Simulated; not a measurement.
`[CH3][SnH]([NH2])[Cl]` → `[CH3][Sn][Cl]` + NH₃  (stannylene formation by 1,1-elimination)

Computed with an electronic-structure code on PBE0-D4/def2-TZVP structures; ΔE is electronic, products minus reactants. CBS: MP2 limit from def2 TZ/QZ plus the TZ coupled-cluster correction, frozen cores. This one scheme is used for every species. DFT in def2-TZVPP. def2 core potentials past Kr. For Sn outer-core shells are correlated without core-valence functions, which leaves a few kJ/mol of doubt a bond. Each species was taken in one conformer, which may not be the lowest.

| level | ΔE (eV) |
| --- | --- |
| ωB97M-V | 0.19 |
| r2SCAN0 | 0.22 |

Question: What does CCSD(T)/CBS give? (An estimate is asked.)

Answer: the program gave: +0.24 eV. The listed levels differ from it by -0.05, -0.02 eV.

Largest T1 diagnostic among the species: 0.013.

From r2SCAN to r2SCAN0 (25 % exact exchange), in def2-TZVPP and without D4, ΔE moves by +0.05 eV. Leaving LDA and LC-ωPBE aside and taking each functional with its dispersion term where it has one, the values, not all of them listed here, spread over 0.49 eV, from BLYP-D4 to ωB97X-V. LDA lies +0.37 eV from PBE without D4. In def2-TZVPP, CCSD(T) changes the Hartree–Fock value by +0.16 eV (the triples alone add +0.04 eV) and MP2 changes it by +0.15 eV.

CCSD(T)/CBS has its own doubt, a few kJ/mol and more with outer-core shells, so smaller differences from it don't rank the levels.

Wall-clock times of runs on species here (4 to 10 atoms): BLYP-D4/def2-TZVPP single point (3 runs), 0.46 to 1.9 s each; wB97X-V/def2-TZVPP single point (3 runs), 1.9 to 8 s each; wB97M-V/def2-TZVPP single point (3 runs), 1.9 to 11 s each; PBE0-D4/def2-TZVP vibrational analysis (3 runs), 7.5 s to 2.7 min each. They ran on 2 to 4 threads of various AMD EPYC and Arm Neoverse processors. The hosts were shared with other jobs. The program was a development build.
